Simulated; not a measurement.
A set of 12 reactions (hydrolysis), with CCSD(T)/CBS values in kJ/mol:

| reaction | ΔE |
| --- | --- |
| `CCBCF` + H₂O → `OBCF` + `CC` | -132.2 |
| `C[SiH]1NC1(F)F` + H₂O → `O[SiH]1NC1(F)F` + CH₄ | -109.7 |
| `S[Si@H]1O[C@@H]1Cl` + H₂O → `O[Si@@H]1O[C@@H]1Cl` + H₂S | -47.6 |
| `CCCCCCC=O` + H₂O → `O=CCCO` + `CCCC` | 51.6 |
| `[SiH3][O][Sn][Br]` + H₂O → `[OH][Sn][Br]` + `O[SiH3]` | 31.9 |
| `[F][Ge]([F])([F])[O][SiH3]` + H₂O → `[OH][Ge]([F])([F])[F]` + `O[SiH3]` | 17.1 |
| `C[O][Sn]([Cl])([Cl])[Cl]` + H₂O → `C[O][Sn]([OH])([Cl])[Cl]` + HCl | 61.7 |
| `CCBCF` + H₂O → `OCBCF` + CH₄ | 58.9 |
| `C[Si](C)(F)Cl` + H₂O → `C[Si](C)(O)Cl` + H–F | 42.2 |
| `F[SiH]([SiH3])I` + H₂O → `O[SiH](F)[SiH3]` + HI | -10.7 |
| `[OH][Mo]([OH])(=[S])([Cl])[Cl]` + H₂O → `[OH][Mo]([OH])([OH])(=[S])[Cl]` + HCl | 36.2 |
| `C[Se][SiH2]F` + H₂O → `C[Se][SiH2]O` + H–F | 36.1 |

Isolated molecules relaxed with PBE0-D4/def2-TZVP; ΔE leaves out vibrations. CCSD(T)/CBS adds triple-zeta CCSD(T) − MP2 to the extrapolated MP2 energy (def2 sets, frozen cores). This one scheme is used for every species. Functionals use def2-TZVPP. Elements past krypton have def2 core potentials. For Br, Ge, I, Mo, Se, Sn outer-core shells are correlated without core-valence functions, which leaves a few kJ/mol of doubt a bond. Scalar relativity is left out up to krypton. Each species was taken in one conformer, which may not be the lowest. Close contacts that the SMILES don't draw, and that count in the energies: B···O 1.70 Å in `OCBCF`.

Give the mean, mean absolute and largest difference (level minus CCSD(T)/CBS, kJ/mol) for: PBE0-D4, ωB97X-V, B2PLYP, PBE, r2SCAN, MP2/def2-TZVPP, SCS-MP2/def2-TZVPP, CCSD/def2-TZVPP, CCSD(T)/def2-TZVPP, HF/def2-QZVPP, MP2/def2-QZVPP, SCS-MP2/def2-QZVPP, HF/CBS(def2), CCSD/CBS(def2). (Estimate.)

Computed: 
```csv
level,mean,mean absolute,largest
PBE0-D4,-1.2,4.2,-8.0
ωB97X-V,-5.7,6.2,-15.4
B2PLYP,-6.5,7.2,-14.9
PBE,-5.1,7.5,-18.6
r2SCAN,-5.7,6.5,-14.5
MP2/def2-TZVPP,-1.3,3.7,11.2
SCS-MP2/def2-TZVPP,-4.2,4.8,-10.0
CCSD/def2-TZVPP,-4.9,4.9,-14.3
CCSD(T)/def2-TZVPP,-4.5,4.5,-11.4
HF/def2-QZVPP,-7.1,13.1,-26.6
MP2/def2-QZVPP,1.5,3.2,15.3
SCS-MP2/def2-QZVPP,-1.5,3.0,7.7
HF/CBS(def2),-7.0,13.1,-26.5
CCSD/CBS(def2),-0.4,1.9,4.9
```

The largest T1 diagnostic in the set is 0.024, for `[OH][Mo]([OH])([OH])(=[S])[Cl]` (customary mark 0.02).

CCSD(T)/CBS is a level of theory with its own doubt, and the functionals carry their triple-zeta basis error, so these figures describe this set and don't rank the functionals.

Wall times of runs on species here (2 to 22 atoms): CCSD(T)/def2-QZVPP single point (7 runs), 0.75 s to 4.8 min each on 2 threads; wB97X-V/def2-TZVPP single point (32 runs), 0.4 to 15 s each on 2 to 4 threads, plus one NVIDIA H100 GPU for 2 of the runs; PBE0-D4/def2-TZVP relaxation (32 runs), 0.6 s to 7.6 min each on 2 to 4 threads, plus one NVIDIA H100 GPU for 2 of the runs; CCSD(T)/def2-TZVPP single point (32 runs), 0.25 s to 13 min each on 2 to 4 threads, plus one NVIDIA H100 GPU for 3 of the runs. They ran on various AMD EPYC and Arm Neoverse processors (where recorded). Some hosts and some GPUs were shared, so the times are rough. The program was a development build.
